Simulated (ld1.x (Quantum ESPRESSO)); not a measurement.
Pseudopotential generation for neptunium: TM, PBE, scalar-relativistic.

- Element: Np
- Generator: ld1.x (Quantum ESPRESSO) 7.5
- Type: norm-conserving Troullier–Martins (Kleinman–Bylander form)
- Functional: PBE
- Relativity: scalar-relativistic
- Frozen core: [Xe] 4f14 5d10
- Valence charge: 15
- Reference configuration: 5f4 6s2 6p6 6d1 7s1.5 7p0.5
- Partial waves: 6s (bound): rc 2.10 bohr; 6p (bound): rc 2.25 bohr; 6d (bound): rc 3.90 bohr; 5f (bound): rc 1.70 bohr
- Local potential: all-electron potential smoothed inside 1.40 bohr (lloc = -1)
- Core correction: none

Occupied shells without a wave of their own: 7p, 7s. They enter only through the test configuration that unscreens the potential.

All-electron outer shells of the reference configuration (PBE, scalar-relativistic, ld1.x):

| shell | level (eV) | outermost node (bohr) | outermost maximum (bohr) |
| --- | --- | --- | --- |
| 5p | -218.10 | 0.40 | 0.69 |
| 5d | -105.39 | 0.42 | 0.78 |
| 6s | -50.70 | 0.76 | 1.32 |
| 6p | -24.74 | 0.87 | 1.58 |
| 5f | -5.00 | 0.43 | 1.02 |
| 7s | -4.77 | 1.71 | 3.38 |
| 6d | -2.84 | 1.05 | 2.35 |
| 7p | -1.49 | 2.17 | 4.85 |

(1) Does this generation succeed?

Results:

(1) No. ld1.x (Quantum ESPRESSO) 7.5 stopped with "run_pseudo: Errors in PS-KS equation": the pseudo-atom solver did not find the valence states with the expected number of nodes, which is the usual sign of a ghost state. Before that it printed "Warning: n=2, l=0 expected 1 nodes, found 2".

The run behind this lasted 0.75 s of wall time on one thread (processor not recorded).
